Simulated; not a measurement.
The numbers below are computed, except where a source is named.
Question: Isoelectronic series with 13 electrons, each ion in its NIST ground configuration. Code: a radial shooting solver on a logarithmic mesh with Libxc functionals. Model: scalar-relativistic Kohn-Sham, r2SCAN, spin-polarised, spherical densities, finite nucleus; open shells are filled with parallel spins first (spin-orbit coupling, left out, can overturn this in heavy ions); meta-GGA in the generalised Kohn-Sham scheme; Fermi nuclear charge, rms radius of each element as measured or else 0.836 A^(1/3) + 0.57 fm. Total energies (hartree) and mean radii <r> (bohr) (* marks an orbital that is empty in some or all of the ions):

ion    configuration  E (hartree)  3p down*   3p up  3s down   3s up  2p down
Al      [Ne] 3s2 3p1   -242.79133     3.241   3.367    2.548   2.591   0.6020
Sc8+    [Ne] 3s2 3p1   -741.58550    0.9693  0.9657   0.9508  0.9475   0.3042
Cu16+   [Ne] 3s2 3p1  -1525.81597    0.5899  0.5883   0.5984  0.5967   0.2034
Rb24+   [Ne] 3s2 3p1  -2602.85260    0.4246  0.4237   0.4361  0.4351   0.1524
Rh32+   [Ne] 3s2 3p1  -3983.55377    0.3311  0.3306   0.3416  0.3410   0.1214
Pm48+   [Ne] 3s2 3p1   -7719.2111    0.2282  0.2280   0.2350  0.2347  0.08553
Tm56+   [Ne] 3s2 3p1  -10118.5593    0.1967  0.1966   0.2015  0.2013  0.07413
Ir64+   [Ne] 3s2 3p1  -12913.5615    0.1724  0.1722   0.1751  0.1750  0.06516
At72+   [Ne] 3s2 3p1  -16147.8293    0.1529  0.1528   0.1537  0.1536  0.05790
Np80+   [Ne] 3s2 3p1  -19879.8692    0.1369  0.1368   0.1357  0.1356  0.05189
Md88+   [Ne] 3s2 3p1  -24191.3694    0.1235  0.1234   0.1202  0.1201  0.04681
Mt96+   [Ne] 3s2 3p1  -29198.6910    0.1121  0.1121   0.1065  0.1065  0.04245

Estimate the row of I40+ ([Ne] 3s2 3p1).

Answer: E (hartree) -5682.57998; 3p down* 0.2707; 3p up 0.2703; 3s down 0.2794; 3s up 0.2790; 2p down 0.1006.

Timing: 13 timed runs behind this took 0.14 to 0.21 s of wall time each (median 0.15 s), on one thread (processor not recorded).
